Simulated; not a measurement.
Reactions of `B[SiH2][SiH3]`.

Gas-phase electronic energies from the program, PBE0-D4/def2-TZVP geometries. CCSD(T)/CBS adds triple-zeta CCSD(T) − MP2 to the extrapolated MP2 energy (def2 sets, frozen cores). This one scheme is used for every species. DFT in def2-TZVPP. One conformer a species, not always the lowest. Close contacts that the SMILES don't draw, and that count in the energies: O···B 1.66 Å in `BC(=O)N=C`.

```csv
reaction,r2SCAN-D4 (kJ/mol),MP2/CBS(def2) (kJ/mol),CCSD(T)/CBS(def2) (kJ/mol)
`B[SiH2][SiH3]` + H–F → `B[SiH2]F` + SiH₄,-111,-117,-113
`B[SiH2][SiH3]` + `N=CO` → `BN=CO` + disilane,-127,-125,-119
`B[SiH2][SiH3]` + `C=NC=O` → `BC(=O)N=C` + disilane,-31,-19,-12
`B[SiH2][SiH3]` + `CSS` → `CSS[SiH2][SiH3]` + BH₃,-61,-83,-70
`B[SiH2][SiH3]` + NH₃ → `B[SiH2]N` + SiH₄,-22,-35,-29
`B[SiH2][SiH3]` + `O[SiH2]F` → `B[SiH2]O[SiH2]F` + SiH₄,-81,-96,-91
`B[SiH2][SiH3]` + `O[SiH](S)Cl` → `BO[SiH](S)Cl` + disilane,-141,-150,-145
`B[SiH2][SiH3]` + `CBO` → `CBO[SiH2][SiH3]` + BH₃,-69,-87,-80
`B[SiH2][SiH3]` + `OBO` → `OBO[SiH2][SiH3]` + BH₃,-78,-96,-88
`B[SiH2][SiH3]` + `[SiH3][SiH2]N[SiH2]Cl` → `BN([SiH2][SiH3])[SiH2]Cl` + disilane,-132,-144,-138
```

Largest T1 diagnostic: 0.018, for `BC(=O)N=C`.

Wall times of runs on species here: PBE0-D4/def2-TZVP vibrational analysis (19 runs), 1.2 s to 6.3 min each. They ran on 2 to 4 threads of various AMD EPYC, Arm Neoverse and Intel Xeon processors (where recorded). Some shared hosts; development build.
